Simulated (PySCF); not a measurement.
## Atomic charges by several schemes

(OMe)3Hf-NH-SiH3, C3H13HfNO3Si (singlet state).
Structure used (PBE0-D3(BJ)/def2-SVP), in Å, numbered top down from 1:
```
atom  x, y, z in Å
Hf1    0.1352    0.2847    0.0829
O2    -1.5560    0.3238   -0.8502
C3    -2.7783    0.2921   -1.4910
O4     0.7705    2.0608    0.4977
C5     0.9847    3.3504    0.9469
O6    -0.0402   -0.7964    1.6766
C7    -0.1924   -1.6234    2.7711
N8     1.5624   -0.5419   -1.1697
Si9    1.4320   -2.0834   -1.9510
H10   -2.8367   -0.5556   -2.1975
H11   -3.6080    0.1840   -0.7690
H12   -2.9527    1.2196   -2.0657
H13    0.2351    4.0502    0.5353
H14    0.9318    3.4076    2.0493
H15    1.9825    3.7120    0.6407
H16   -1.2365   -1.6215    3.1337
H17    0.4532   -1.3019    3.6084
H18    0.0747   -2.6671    2.5247
H19    2.4045   -0.0162   -1.4008
H20    1.3326   -2.0014   -3.4458
H21    2.5694   -3.0109   -1.6415
H22    0.1682   -2.7107   -1.4421
```

Density: PBE0/pcSseg-1 (def2-TZVP on Hf) (PySCF); schemes: Mulliken and ESP-fitted. Isolated species at its PBE0-D3(BJ)/def2-SVP geometry, gas phase. Atoms past krypton carry effective core potentials; spin–orbit coupling is left out.

Question: Atoms with like bonding are taken together and averaged. Which atoms carry the highest charge in the Mulliken and ESP-fitted schemes?

Answer: All schemes agree: Mulliken Hf1 (+1.441); ESP-fitted Hf1 (+0.877).

Question: Which atoms carry the lowest charge in the Mulliken and ESP-fitted schemes?

Answer: All schemes agree: Mulliken N8 (-0.842); ESP-fitted N8 (-0.834).

Question: What partial charge does each atom carry?

Answer: In e; atoms taken as equivalent share a row and are averaged (×n: the atom named and its like, n in all):

| atom | environment | Mulliken | ESP-fitted |
| --- | --- | --- | --- |
| Hf1 | hafnium bonded to N and 3 O | +1.441 | +0.877 |
| O2/O4/O6 | oxygen bonded to C and Hf | -0.658 | -0.266 |
| C3/C5/C7 | carbon bonded to O and 3 H | +0.009 | -0.223 |
| N8 | nitrogen bonded to Hf, Si and H | -0.842 | -0.834 |
| Si9 | silicon bonded to N and 3 H | +0.592 | +0.536 |
| H10 (×9) | hydrogen on C3 | +0.098 | +0.100 |
| H19 | hydrogen on N8 | +0.216 | +0.360 |
| H20/H21/H22 | hydrogen on Si9 | -0.114 | -0.124 |

Mean size of the charges over all atoms: Mulliken 0.287 e, ESP-fitted 0.243 e. Each set sums to the total charge, 0, to within 0.001 e. The ESP scheme fits charges at the nuclei, held to the total charge, to the electrostatic potential on points at 1.4 to 2.0 times the van der Waals radii.

Some averages cover members that differ in this geometry: C3/C5/C7, ESP-fitted -0.255 to -0.174; O2/O4/O6, ESP-fitted -0.303 to -0.245; H20/H21/H22, ESP-fitted -0.134 to -0.106 e.

Question: How many electrons does the Mulliken scheme count on O6?

Answer: Its own charge is -0.660 e, so Z − q = 8.660.

Question: Sum the charges by element, for elements with more than one atom.

Answer: 
```json
{"element": "O", "atoms": "3", "Mulliken": "-1.974", "ESP-fitted": "-0.798"}
{"element": "C", "atoms": "3", "Mulliken": "+0.027", "ESP-fitted": "-0.668"}
{"element": "H", "atoms": "13", "Mulliken": "+0.755", "ESP-fitted": "+0.887"}
```

The run behind these numbers computed NMR shieldings as well. Time: 94 s wall (grids of density and orbitals included); peak memory 1.5 GiB. Hardware: one thread of an Arm Neoverse V1, shared host with 32 logical CPUs at a one-minute load of 13.
